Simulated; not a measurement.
Bi II, configuration [Hg] 6p1 7s1 (not the ground configuration). Calculated with a radial shooting solver on a logarithmic mesh with Libxc functionals: Dirac Kohn-Sham, PBE, spin-unpolarised, spherical densities, finite nucleus; open shells are shared between the two j in proportion to 2j + 1; Fermi nuclear charge, rms radius 5.5211 fm.

Radial electron density D(r) = 4 pi r^2 rho(r):

```
   r/bohr * D(r) (the largest magnitude, 156, reaches the edge; | marks zero)
 0.001159 |     *
  0.00136 |      *
 0.001609 |        *
 0.001888 |          *
 0.002216 |             *
   0.0026 |                *
 0.003076 |                   *
 0.003609 |                       *
 0.004235 |                           *
  0.00497 |                               *
  0.00588 |                                   *
   0.0069 |                                      *
 0.008097 |                                        *
 0.009502 |                                          *
  0.01124 |                                          *
  0.01319 |                                         *
  0.01548 |                                       *
  0.01816 |                                      *
  0.02149 |                                     *
  0.02522 |                                      *
  0.02959 |                                          *
  0.03473 |                                               *
  0.04108 |                                                    *
  0.04821 |                                                      *
  0.05657 |                                                    *
  0.06639 |                                                *
  0.07853 |                                           *
  0.09216 |                                           *
   0.1081 |                                               *
   0.1269 |                                                   *
   0.1501 |                                                 *
   0.1762 |                                          *
   0.2067 |                                 *
   0.2426 |                             *
    0.287 |                               *
   0.3368 |                                  *
   0.3952 |                                *
   0.4638 |                        *
   0.5487 |                *
   0.6439 |           *
   0.7556 |         *
   0.8867 |        *
    1.049 |      *
    1.231 |    *
    1.444 |  *
    1.695 | *
    2.005 |*
    2.353 |*
    2.761 *
     3.24 *
    3.833 *
    4.498 *
    5.279 *
    6.195 *
    7.328 *
      8.6 *
    10.09 *
    11.84 *
    14.01 *
```

D(r) has 4 maxima, at r = 0.0105, 0.0486, 0.135, 0.345 bohr, and minima at 0.0210, 0.0864, 0.247 bohr, inside which lie 2.05, 11.02, 30.16 electrons.

Cost: the calculation behind this took 0.21 s (wall time) on one thread (processor not recorded).
